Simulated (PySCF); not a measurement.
The aim was a calculation of isobutane (C4H10), singlet, at a GFN2-xTB geometry with MP2/STO-3G in PySCF.

Input for PySCF:
```python
from pyscf import gto, scf, mp

mol = gto.M(
    atom='''
C    -0.001952   -0.000610    0.384811
H    -0.007510   -0.002348    1.480948
C    -0.001231    1.447905   -0.097154
H     0.004244    1.484092   -1.184729
H    -0.885739    1.971545    0.258862
H     0.878370    1.973646    0.267812
C     1.255143   -0.722223   -0.094223
H     1.290525   -0.737695   -1.181728
H     2.148630   -0.220467    0.270776
H     1.268406   -1.749298    0.263888
C    -1.252399   -0.725209   -0.106944
H    -1.276709   -0.740752   -1.194752
H    -1.266850   -1.752316    0.251026
H    -2.150735   -0.225585    0.248964
''',
    basis='sto-3g',
    charge=0,
    spin=0,
    verbose=4,
    unit='Bohr',
)

mf = scf.RHF(mol)
mf.kernel()

pt = mp.MP2(mf)
pt.kernel()
print('E(MP2) = %.10f' % pt.e_tot)
```

The log (banner, timings and long lists left out):

```
PySCF version 2.14.0

[INPUT] verbose = 4
[INPUT] num. atoms = 14
[INPUT] num. electrons = 34
[INPUT] charge = 0
[INPUT] spin (= nelec alpha-beta = 2S) = 0
[INPUT] symmetry False subgroup None
[INPUT] Mole.unit = Bohr
[INPUT] Symbol           X                Y                Z      unit          X                Y                Z       unit  Magmom
[INPUT]  1 C     -0.001032953916  -0.000322798099   0.203633211711 AA   -0.001952000000  -0.000610000000   0.384811000000 Bohr   0.0
[INPUT]  2 H     -0.003974120854  -0.001242508091   0.783683932158 AA   -0.007510000000  -0.002348000000   1.480948000000 Bohr   0.0
[INPUT]  3 C     -0.000651417147   0.766198329577  -0.051411682750 AA   -0.001231000000   1.447905000000  -0.097154000000 Bohr   0.0
[INPUT]  4 H      0.002245828083   0.785347665309  -0.626931587916 AA    0.004244000000   1.484092000000  -1.184729000000 Bohr   0.0
[INPUT]  5 H     -0.468712893623   1.043296684303   0.136983871173 AA   -0.885739000000   1.971545000000   0.258862000000 Bohr   0.0
[INPUT]  6 H      0.464813386756   1.044408485623   0.141720007211 AA    0.878370000000   1.973646000000   0.267812000000 Bohr   0.0
[INPUT]  7 C      0.664193072046  -0.382183952802  -0.049860664345 AA    1.255143000000  -0.722223000000  -0.094223000000 Bohr   0.0
[INPUT]  8 H      0.682916420123  -0.390371382610  -0.625343527106 AA    1.290525000000  -0.737695000000  -1.181728000000 Bohr   0.0
[INPUT]  9 H      1.137006030699  -0.116666112160   0.143288488464 AA    2.148630000000  -0.220467000000   0.270776000000 Bohr   0.0
[INPUT] 10 H      0.671211549394  -0.925688636708   0.139643515835 AA    1.268406000000  -1.749298000000   0.263888000000 Bohr   0.0
[INPUT] 11 C     -0.662741009779  -0.383764075954  -0.056592327645 AA   -1.252399000000  -0.725209000000  -0.106944000000 Bohr   0.0
[INPUT] 12 H     -0.675605307776  -0.391989077343  -0.632235531101 AA   -1.276709000000  -0.740752000000  -1.194752000000 Bohr   0.0
[INPUT] 13 H     -0.670388149654  -0.927285693530   0.132837238548 AA   -1.266850000000  -1.752316000000   0.251026000000 Bohr   0.0
[INPUT] 14 H     -1.138119948728  -0.119374441125   0.131746075139 AA   -2.150735000000  -0.225585000000   0.248964000000 Bohr   0.0

nuclear repulsion = 255.524127862122
number of shells = 22
number of NR pGTOs = 90
number of NR cGTOs = 30
basis = sto-3g
ecp = {}

******** <class 'pyscf.scf.hf.RHF'> ********
method = RHF
initial guess = minao
damping factor = 0
level_shift factor = 0
DIIS = <class 'pyscf.scf.diis.CDIIS'>
diis_start_cycle = 1
diis_space = 8
diis_damp = 0
SCF conv_tol = 1e-09
SCF conv_tol_grad = None
SCF max_cycles = 50
direct_scf = True
direct_scf_tol = 1e-13
Set gradient conv threshold to 3.16228e-05
Initial guess from minao.
init E= -170.673548049474
  HOMO = -0.58223779534093  LUMO = 0.914557206448722  gap/eV = 40.72987
cycle= 1 E= -144.196064155148  delta_E= 26.5  |g|= 0.407  |ddm|= 8.29
  HOMO = -0.578912389444389  LUMO = 1.18417923829275  gap/eV = 47.97617
cycle= 2 E= -144.220957881552  delta_E= -0.0249  |g|= 0.04  |ddm|= 1.29
  HOMO = -0.613750023818567  LUMO = 1.15250707289044  gap/eV = 48.06230
cycle= 3 E= -144.221240747067  delta_E= -0.000283  |g|= 0.00496  |ddm|= 0.106
  HOMO = -0.612581594719023  LUMO = 1.15365780655465  gap/eV = 48.06182
cycle= 4 E= -144.221246663097  delta_E= -5.92e-06  |g|= 0.000352  |ddm|= 0.0154
  HOMO = -0.612575642419468  LUMO = 1.15367764895879  gap/eV = 48.06220
cycle= 5 E= -144.221246697256  delta_E= -3.42e-08  |g|= 2.29e-05  |ddm|= 0.00133
  HOMO = -0.612577934618773  LUMO = 1.15367847867597  gap/eV = 48.06229
cycle= 6 E= -144.221246697377  delta_E= -1.22e-10  |g|= 1.09e-06  |ddm|= 7.46e-05
  HOMO = -0.612577834849103  LUMO = 1.1536785889815  gap/eV = 48.06229
Extra cycle  E= -144.221246697378  delta_E= -6.25e-13  |g|= 1.86e-07  |ddm|= 2.96e-06
converged SCF energy = -144.221246697378

******** <class 'pyscf.mp.mp2.RMP2'> ********
nocc = 17, nmo = 30
E(RMP2) = -144.328904153767  E_corr = -0.107657456388748
E(SCS-RMP2) = -144.334567988464  E_corr = -0.113321291085468
E_corr(same-spin) = -0.0183088345165729
E_corr(oppo-spin) = -0.0893486218721753
E(MP2) = -144.3289041538
```

Q: What went wrong, and how is it mended?

A: unit='Bohr' was typed over coordinates in ångström. The run ends without an error, but with the wrong result: -144.32890 Eh against -155.67558 Eh for the correct input (11.35 Eh). Signs: nuclear repulsion 255.52 Eh in place of 135.22 Eh; MP2 correlation energy -0.1077 Eh in place of -0.2097 Eh. Mend: drop the unit.
```diff
     spin=0,
-    unit='Bohr',
 )
```
